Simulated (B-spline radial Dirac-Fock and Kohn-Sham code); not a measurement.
## Cm⁶⁺: non-radiative channels of the M3 vacancy

System: the Cm⁶⁺ ion in the configuration [Rn] 5f4, inside a Watson sphere of charge -6 and radius 3 Å (a model of the Madelung potential; inside it an electron's potential energy is raised by 28.8 eV).

Input file task.json (cfg lists n, l and occupation; rrms is the nuclear radius in fm):

```json
{"items": [{
  "Z": 96,
  "q": 6,
  "cfg": [[1, 0, 2], [2, 0, 2], [2, 1, 6], [3, 0, 2], [3, 1, 6], [3, 2, 10], [4, 0, 2], [4, 1, 6], [4, 2, 10], [4, 3, 14], [5, 0, 2], [5, 1, 6], [5, 2, 10], [5, 3, 4], [6, 0, 2], [6, 1, 6]],
  "A": 247,
  "rrms": 5.8153,
  "watson": [-6, 3.0],
  "do": ["binding", "quiet", "decay"],
  "holes": ["K", "L1", "L2", "L3", "M1", "M2", "M3", "M4", "M5", "N1", "N2", "N3", "N4", "N5", "N6", "N7"]
}]}
```

Command: `python xray_run.py task.json out`

Method: independent-particle rates on relativistic LDA orbitals of the hole state (multipoles up to L = 3, Coulomb Auger matrix elements, transition energies from Dirac-Fock). Computed with a B-spline atomic structure program. Kinetic energies are configuration averages from the vacuum level; the two-hole energies are estimated from single-hole states.

```
transition  kinetic energy (eV)  width (meV)  share (%)
   M3-M4N6                13.28          129        1.1
   M3-M4N7                25.72          183        1.6
   M3-M5N6                225.8         2790       24.9
   M3-M5N7                242.4         3400       30.3
   M3-M4O3                285.7          145        1.3
   M3-M5O1                348.5          326        2.9
   M3-M5O2                424.7          353        3.1
   M3-M5O3                500.7          347        3.1
   M3-M5O4                616.9          119        1.1
   M3-M5O5                629.1          179        1.6
   M3-N3N3               2311.0          138        1.2
   M3-N3N4               2600.1          209        1.9
   M3-N3N5               2657.1          269        2.4
   M3-N3N6               3035.1          208        1.9
   M3-N3N7               3050.3          237        2.1
   M3-N6N7               3772.9          251        2.2
```

Coster-Kronig rates are the weakest part of this model and often come out 1.5 to 2.5 times too large. The listed channels hold 83 % of the non-radiative rate. Summed by principal shells, of 11.2 eV in all: MMN 57.9 %, MNN 18.3 %, MMO 15.9 %, MNO 4.6 %, MMP 2.4 %, MNP 0.5 %.
